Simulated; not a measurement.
A nudged elastic band was laid between two geometries of AlCl2HO + H2 (7 atoms, charge 0, multiplicity 1).

The calculation used an electronic-structure code, RKS PBE-D4/def2-SVP.

```json
{"movable images": "9", "climbing image": "yes", "spring": "5.0 eV/Å²", "optimiser": "quadratic models (default)", "start path": "through a guess of the saddle point", "force threshold": "0.05 eV/Å", "iteration limit": "60", "end points": "relaxed"}
```

Initial state:

```xyz
7
Properties=species:S:1:pos:R:3
Al -0.015 -0.089 0.209
O -0.025 -0.517 1.866
H -0.846 -0.651 2.365
Cl 1.802 -0.237 -0.831
Cl -1.794 0.233 -0.873
H 0.393 2.153 0.516
H 0.279 1.879 1.234
```

Final state:

```xyz
7
Properties=species:S:1:pos:R:3
Al 0.189 0.617 -0.138
O 0.041 0.107 1.797
H -0.868 -0.274 1.835
Cl 1.792 -0.562 -0.885
Cl -1.793 -0.163 -0.521
H 0.367 2.193 -0.031
H 0.065 0.854 2.428
```

Q: Which bonds break or form, and what moves?

A: Bonds broken: H6–H7. Bonds formed: Al1–H6, O2–H7. AlCl2HO + H2 becomes AlCl2H3O.

Q: What energy profile does the band end with?

A: The forces met the threshold. The highest image is number 4 of 0 to 10, 15.1 kcal/mol above the first end and 15.8 kcal/mol above the last; the last end lies 0.6 kcal/mol below the first. A vibrational analysis at the climbing image gives one clearly imaginary mode, 1032i cm⁻¹: a first-order saddle point. The orbitals stay closed-shell, which can raise the energy where a bond breaks towards radicals; this wasn't checked here.

| image | path coordinate (Å) | energy (kcal/mol) | H6–H7 (Å) | Al1–H6 (Å) | O2–H7 (Å) |
| --- | --- | --- | --- | --- | --- |
| 0 | 0.00 | 0.0 | 0.78 | 2.30 | 2.50 |
| 1 | 0.31 | 0.5 | 0.78 | 2.28 | 2.25 |
| 2 | 0.62 | 3.1 | 0.80 | 2.12 | 1.92 |
| 3 | 0.94 | 9.5 | 0.86 | 1.92 | 1.60 |
| 4 | 1.25 | 15.1 | 1.07 | 1.76 | 1.27 |
| 5 | 1.51 | 10.6 | 1.36 | 1.68 | 1.07 |
| 6 | 1.78 | 5.6 | 1.67 | 1.62 | 1.00 |
| 7 | 2.04 | 2.7 | 1.99 | 1.60 | 0.99 |
| 8 | 2.31 | 0.8 | 2.30 | 1.60 | 0.98 |
| 9 | 2.57 | -0.3 | 2.57 | 1.59 | 0.98 |
| 10 | 2.83 | -0.6 | 2.82 | 1.59 | 0.98 |

Q: What is the geometry of the highest image?

A: 
```xyz
7
Properties=species:S:1:pos:R:3
Al 0.090 0.292 0.000
O 0.059 -0.040 1.828
H -0.777 -0.312 2.256
Cl 1.830 -0.337 -1.001
Cl -1.808 0.086 -0.903
H 0.265 1.882 0.746
H 0.134 1.200 1.560
```

Q: What are the harmonic wavenumbers there?

A: 1032i, 142, 153, 240, 345, 437, 490, 589, 708, 732, 1025, 1334, 1707, 1861, 3699 cm⁻¹.

Run time: 110 s on 2 threads of Arm Neoverse V1 (shared host), peak memory 0.12 GiB.
